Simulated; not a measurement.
Valence configurations of Lr IV (all share [Rn]). Method: Dirac Kohn-Sham, PBEsol, spin-unpolarised, spherical densities, finite nucleus; open shells fill j = l - 1/2 first; Fermi nuclear charge, rms radius 5.95 fm (estimated from 0.836 A^(1/3) + 0.57 fm); computed with a radial shooting solver on a logarithmic mesh with Libxc functionals. Energies are relative to 5f14; eigenvalues in eV.

valence       E (eV)  e(5f5/2)  e(5f7/2)  e(6d3/2)  e(7p1/2)  e(7s1/2)
5f14           0.000   -38.713   -36.042         -         -         -
5f13 6d1      13.260   -43.786   -41.007   -26.125         -         -
5f13 7s1      13.179   -46.052   -43.264         -         -   -27.561
5f11 7s1 7p2  69.516   -63.552   -60.524         -   -25.664   -32.665
5f13 7p1      19.271   -47.076   -44.286         -   -22.068         -
5f12 6d2      29.824   -48.967   -46.079   -27.805         -         -
5f11 6d1 7p2  66.709   -61.058   -58.040   -34.149   -24.811         -
5f12 6d1 7p1  36.808   -52.314   -49.416   -30.158   -22.771         -
5f12 7s1 7p1  38.073   -54.707   -51.800         -   -23.710   -30.239
5f11 6d3      49.859   -54.236   -51.239   -29.418         -         -

NIST lists [Rn] 5f14 as the ground configuration; this level of theory agrees among the configurations tried. The energies are those of spherical spin-averaged densities, not of single terms.

Run times: 10 timed runs behind this took 0.26 to 0.29 s of wall time each (median 0.28 s), on one thread (processor not recorded).
